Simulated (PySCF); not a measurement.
B(F)3(NH3) (BF3H3N), SMILES FB(F)F.N (of its parts, which are bonded in the computed structure), neutral, multiplicity 1. Atoms are numbered in the order given.

```xyz
8

B      0.0000     0.0000     0.2141
F      1.1486     0.6631     0.5412
F      0.0000    -1.3263     0.5412
F     -1.1486     0.6631     0.5412
N      0.0000     0.0000    -1.4624
H     -0.8293    -0.4788    -1.8154
H      0.8293    -0.4788    -1.8154
H      0.0000     0.9576    -1.8154
```

The structure is a stationary point at PBE0-D3(BJ)/def2-SVP. The isomer is the one that the SMILES or the coordinates give; other isomers of the formula were not compared.

Calculation: CAM-B3LYP/def2-TZVP run with PySCF.

Symmetry labels are those of the subgroup Cs that the program uses (full group C3v).

Computed valence orbital energies around the gap with their symmetry:
```tsv
orbital	symmetry	energy (eV)
HOMO−7	A'	-15.42
HOMO−6	A"	-15.42
HOMO−5	A"	-13.06
HOMO−4	A'	-13.06
HOMO−3	A"	-12.43
HOMO−2	A'	-12.43
HOMO−1	A'	-11.96
HOMO	A"	-11.82
LUMO	A'	0.52
LUMO+1	A"	2.49
LUMO+2	A'	2.49
LUMO+3	A'	3.51
```
